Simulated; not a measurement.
Reaction (ligand exchange at the Si–S bond): `O[SiH2][S][GeH3]` + `CC(=N)O` → `CC(=N)O[SiH2]O` + `[SH][GeH3]`

Isolated molecules relaxed with PBE0-D4/def2-TZVP; ΔE leaves out vibrations. CCSD(T)/CBS is the MP2 limit (def2-TZVPP, def2-QZVPP) plus CCSD(T) − MP2 in def2-TZVPP, frozen cores. DFT in def2-TZVPP. For Ge outer-core shells are correlated without core-valence functions, which leaves a few kJ/mol of doubt a bond. Scalar relativity is left out up to krypton. Each species was taken in one conformer, which may not be the lowest.

CCSD(T)/CBS gives -40.1 kJ/mol.

(1) Another level gave -45.0 kJ/mol. Which?
A. r2SCAN-D4/def2-TZVPP
B. HF/def2-TZVPP
C. CCSD(T)/def2-TZVPP
D. PBE-D4/def2-TZVPP

Largest T1 diagnostic among the species: 0.013.

## Answers

(1) C. CCSD(T)/def2-TZVPP -45.0, r2SCAN-D4 -37.4, PBE-D4 -27.8, HF/def2-TZVPP -53.1 kJ/mol.

From PBE to PBE0 (25 % exact exchange), in def2-TZVPP and without D4, ΔE moves by −3.4 kJ/mol. In def2-TZVPP, CCSD(T) changes the Hartree–Fock value by +8.0 kJ/mol (the triples alone add +1.8 kJ/mol) and MP2 changes it by +11.8 kJ/mol.

CCSD(T)/CBS has its own doubt, a few kJ/mol and more with outer-core shells, so smaller differences from it don't rank the levels.

Wall-clock times of runs on species here (6 to 13 atoms): PBE-D4/def2-TZVPP single point (4 runs), 1 to 2.4 s each on 2 to 4 threads, plus one NVIDIA H100 GPU for one of the runs; PBE0-D4/def2-TZVP vibrational analysis (2 runs), 33 to 94 s each on 2 threads. They ran on various AMD EPYC and Arm Neoverse processors (where recorded). Some hosts and some GPUs were shared, and the program was a development build.
